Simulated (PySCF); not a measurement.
A mixed set of molecules. Level of theory: PySCF 2.14.0, density-fitted response routines, TDDFT CAM-B3LYP/def2-SVPD, vertical, gas phase, core orbitals frozen in the response. Geometries: GFN2-xTB; one conformer of each isolated species. Triplets are in the Tamm–Dancoff approximation. 'Strongest' means the level of largest summed f among the lowest 8 singlets; it needn't be the same kind of state in each.

**Question.** Rank by computed energy of the strongest computed level, lowest first.
A. `N([SiH2]O[SiH3])C1CC1`
B. `C[SiH2]O[Si@@H](C)CCl`
C. `C=C1[SiH2][C@H]1OC=O`
D. `C#CC(=O)O[SiH2]C`

**Answer.** A (6.08 eV), C (6.71 eV), D (7.35 eV), B (8.05 eV).

| SMILES | strongest (eV) | S1 (eV) | α (au) | f (strongest) | T1 (eV) | HOMO (eV) | S1 mainly |
| --- | --- | --- | --- | --- | --- | --- | --- |
| [SiH3]O[SiH2]NC1CC1 | 6.08 | 5.94 | 94.3 | 0.03 | 5.73 | -7.76 | H→L+1 (75%) |
| C=C1[SiH2][C@H]1OC=O | 6.71 | 5.08 | 84.4 | 0.29 | 3.94 | -8.68 | H→L (83%) |
| C#CC(=O)O[SiH2]C | 7.35 | 4.95 | 77.4 | 0.10 | 4.52 | -9.82 | H→L (96%) |
| C[SiH2]O[Si@@H](C)CCl | 8.05 | 6.76 | 102.2 | 0.08 | 6.12 | -9.19 | H→L (53%) |

H and L stand for HOMO and LUMO.

- `[SiH3]O[SiH2]NC1CC1`: Löwdin shares by element: HOMO nitrogen 45%, carbon 34% (atoms not listed hold the other 21%); LUMO silicon 45%, oxygen 10%, hydrogen 8% or more (atoms not listed hold the other 37%).
- `C=C1[SiH2][C@H]1OC=O`: Löwdin shares by element: HOMO carbon 39% or more, silicon 22%, oxygen 15% or more (atoms not listed hold the other 24%); LUMO carbon 62% or more, silicon 14% (atoms not listed hold the other 24%).
- `C#CC(=O)O[SiH2]C`: Löwdin shares by element: HOMO carbon 47% or more, oxygen 47%; LUMO carbon 63% or more, oxygen 21% or more (atoms not listed hold the other 17%).
- `C[SiH2]O[Si@@H](C)CCl`: Löwdin shares by element: HOMO chlorine 41%, carbon 21% or more, silicon 11% or more, oxygen 7% (atoms not listed hold the other 20%); LUMO carbon 25% or more, chlorine 20%, silicon 14% or more (atoms not listed hold the other 42%).

Without π bonds the low states are Rydberg-like; a valence basis with one diffuse set may place them up to an eV too high.

Time and hardware: 4 timed runs behind this (TDDFT CAM-B3LYP/def2-SVPD; inputs of 13 to 18 atoms) took 40 s to 2.4 min of wall time each, on one thread of Arm Neoverse V1 or Intel Xeon at 2.5 GHz. The hosts were shared, so the times are rough.
